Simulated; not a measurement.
Gas-phase reaction in SMILES: CCCCF -> [CH2]CCC + F atom (the C-F bond at the site shown breaks; other sites are not compared here)
Each molecule is optimised on its own at B3LYP-D3(BJ)/def2-TZVP, one conformer each, not searched for the lowest.

Wanted: bond dissociation energy (electronic energy difference), in kJ/mol. Cores are frozen in the correlated levels unless marked. Open shells are spin-unrestricted. Spin-orbit coupling is left out. Non-relativistic. 

| level | program | bond dissociation energy (kJ/mol) |
|---|---|---|
| r2SCAN-D4/def2-TZVPD | unnamed code + dftd4 | 472.4 |
| PBE0-D3(BJ)/def2-TZVP | unnamed code + dftd3 | 477.5 |
| r2SCAN0/def2-TZVPD | unnamed code | 451.0 |
| HSE06-D3(BJ)/def2-TZVPD | unnamed code + dftd3 | 478.1 |
| LC-wPBE/def2-TZVPD | unnamed code | 484.6 |
| CCSD(T)/6-31G* | unnamed code | 465.0 |
